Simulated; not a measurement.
Input (X2C-CCSD(T)/cc-pVTZ-DK):

Input:
```yaml
crystal:
  periodic: [false, false, false]
  atoms:
    - {symbol: C, position_ang: [-1.34361278, 0.05966313, -0.07697679]}
    - {symbol: C, position_ang: [-0.72084095, -1.30222511, -0.05366707]}
    - {symbol: C, position_ang: [0.60079069, -1.36266177, 0.02203418]}
    - {symbol: C, position_ang: [1.34345285, -0.06321322, 0.07693465]}
    - {symbol: S, position_ang: [0.05620745, 1.24769834, 0.01481050]}
    - {symbol: H, position_ang: [-1.91518948, 0.22956289, -0.99222903]}
    - {symbol: H, position_ang: [-2.01684264, 0.21323072, 0.76944572]}
    - {symbol: H, position_ang: [-1.35228589, -2.18149495, -0.09825461]}
    - {symbol: H, position_ang: [1.15058195, -2.29594815, 0.04510622]}
    - {symbol: H, position_ang: [1.92701238, 0.03288287, 0.99534433]}
    - {symbol: H, position_ang: [2.02866554, 0.04921504, -0.76633042]}
basis:
  gaussian:
    orbitals: cc-pVTZ-DK
magnetization: {spin_polarized: false}
correlation: {method: ccsd_t, electrons: outside_noble_gas}
```

End of the output:

```
integrals: 1.38 GiB planned
1361 factors; integrals over basis functions are off by at most 1.1e-3 eV
mean field: 1.11 GiB planned
mean field evaluation 1: about -15063.4409 eV, gradient 3.0e1 eV
mean field evaluation 2: about -15063.7747 eV, gradient 2.9e1 eV
mean field evaluation 4: about -15066.4360 eV, gradient 4.3e0 eV
mean field evaluation 8: about -15066.4976 eV, gradient 2.0e-1 eV
mean field evaluation 16: about -15063.4424 eV, gradient 3.0e1 eV
mean field -15066.49778473 eV, -553.6835811498 hartree, gradient 1.1e-6 eV, S^2 0.000000; 0 other end points of the search recorded, 0 dependent functions left out
9 core orbitals not correlated
reference -15066.49778473 eV, -553.6835811498 hartree; 14, 14 occupied and 215, 215 virtual orbitals, 1361 factors
second order -22.58380204 eV of doubles, -0.00000000 eV of singles
coupled cluster: 2.18 GiB planned
cycle   1  -23.05228151 eV  change   -4.7e-1 eV  update   1.0e-1
cycle   2  -23.64618451 eV  change   -5.9e-1 eV  update   3.0e-2
cycle   3  -23.75202828 eV  change   -1.1e-1 eV  update   1.3e-2
cycle   4  -23.74622550 eV  change    5.8e-3 eV  update   3.3e-3
cycle   5  -23.74771624 eV  change   -1.5e-3 eV  update   1.2e-3
cycle   6  -23.74786629 eV  change   -1.5e-4 eV  update   2.9e-4
cycle   7  -23.74775394 eV  change    1.1e-4 eV  update   8.8e-5
cycle   8  -23.74776595 eV  change   -1.2e-5 eV  update   2.9e-5
perturbative correction -1.14407322 eV, -0.0420439155 hartree
Total energy: -15091.38962390 eV, -554.5983393670 hartree
Relativity: scalar
```
